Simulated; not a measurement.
Coulomb parameter of the 5f shell of the protactinium ion Pa+ in the model configuration [Rn] 5f1 7s2 7p1, as a second difference U = [E(n + 1) + E(n - 1) - 2 E(n)] / (1)^2 with all orbitals relaxed. "Bare": the charge of the atom changes with n. "Screened": the 7p shell takes up the change at fixed total charge, which measures U(5f,5f) + U(7p,7p) - 2 U(5f,7p). All-electron calculation, scalar-relativistic Kohn-Sham, PBE, spin-unpolarised, spherical densities, finite nucleus; Fermi nuclear charge, rms radius 5.6995 fm. Program: a radial shooting solver on a logarithmic mesh with Libxc functionals.

case            configuration  E - E(n) (eV)
start        [Rn] 5f1 7s2 7p1          0.000
bare +1      [Rn] 5f2 7s2 7p1         -9.888
bare -1          [Rn] 7s2 7p1         21.642
screened +1      [Rn] 5f2 7s2         -6.102
screened -1      [Rn] 7s2 7p2         11.008

U(bare) = 11.754 eV, U(screened by 7p) = 4.906 eV, against the Slater integral F0(5f,5f) = 17.341 eV with frozen orbitals.

Cost: 5 timed runs behind this needed 0.22 to 0.25 s of wall time each (median 0.24 s), on one thread of Arm Neoverse N1. The hosts were shared, so the times are rough.
